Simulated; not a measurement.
Reactions of `[SiH3]CC[SiH2]Cl`.

Isolated molecules relaxed with PBE0-D4/def2-TZVP; ΔE leaves out vibrations. CCSD(T)/CBS is the MP2 limit (def2-TZVPP, def2-QZVPP) plus CCSD(T) − MP2 in def2-TZVPP, frozen cores. This one scheme is used for every species. Double bonds are as drawn, so ΔE can hold a change between cis and trans. Functionals use def2-TZVPP. For Se outer-core shells are correlated without core-valence functions, which leaves a few kJ/mol of doubt a bond. Scalar relativity is left out up to krypton. Each species was taken in one conformer, which may not be the lowest.

```csv
reaction,CCSD(T)/CBS(def2) (kcal/mol)
`[SiH3]CC[SiH2]Cl` + `N=C(O)[SiH3]` → `O[SiH2]CC[SiH3]` + `N=C([SiH3])Cl`,6.4
`[SiH3]CC[SiH2]Cl` + `C=C[SiH2][SiH2]O` → `O[SiH2][SiH2][SiH2]Cl` + `C=CCC[SiH3]`,5.1
`[SiH3]CC[SiH2]Cl` + `CN[SiH2]Cl` → `CN([SiH2]Cl)[SiH2]Cl` + `CC[SiH3]`,?
`[SiH3]CC[SiH2]Cl` + `O[SiH](O)S` → `O[SiH](O)S[SiH2]Cl` + `CC[SiH3]`,-17.6
`[SiH3]CC[SiH2]Cl` + `F[SiH2]O[SiH3]` → `[SiH3]CC[SiH3]` + `F[SiH](Cl)O[SiH3]`,-2.9
`[SiH3]CC[SiH2]Cl` + `NBO` → `NBO[SiH2]Cl` + `CC[SiH3]`,-25.7
`[SiH3]CC[SiH2]Cl` + H₂Se → `[SiH3]CC[SeH]` + `[SiH3]Cl`,9.5
`[SiH3]CC[SiH2]Cl` + `F/C=C/[SiH3]` → `[SiH3]/C=C\[SiH2]Cl` + `FCC[SiH3]`,?
```

Question: Fill in the missing values. (Estimate.)

Answer: The calculation gave: `[SiH3]CC[SiH2]Cl` + `CN[SiH2]Cl` → `CN([SiH2]Cl)[SiH2]Cl` + `CC[SiH3]`: -16.9 kcal/mol; `[SiH3]CC[SiH2]Cl` + `F/C=C/[SiH3]` → `[SiH3]/C=C\[SiH2]Cl` + `FCC[SiH3]`: +3.8 kcal/mol.

Largest T1 diagnostic: 0.014, for `N=C(O)[SiH3]`.

Wall times of runs on species here (3 to 15 atoms): PBE0-D4/def2-TZVPP single point (23 runs), 0.56 to 15 s each on 2 to 4 threads, plus one NVIDIA H100 GPU for 3 of the runs; PBE0-D4/def2-TZVP vibrational analysis (15 runs), 4.5 s to 4.1 min each on 2 to 4 threads, plus one NVIDIA H100 GPU for 2 of the runs. They ran on various AMD EPYC, Arm Neoverse and Intel Xeon processors (where recorded). Some hosts and some GPUs were shared with other jobs. The program was a development build.
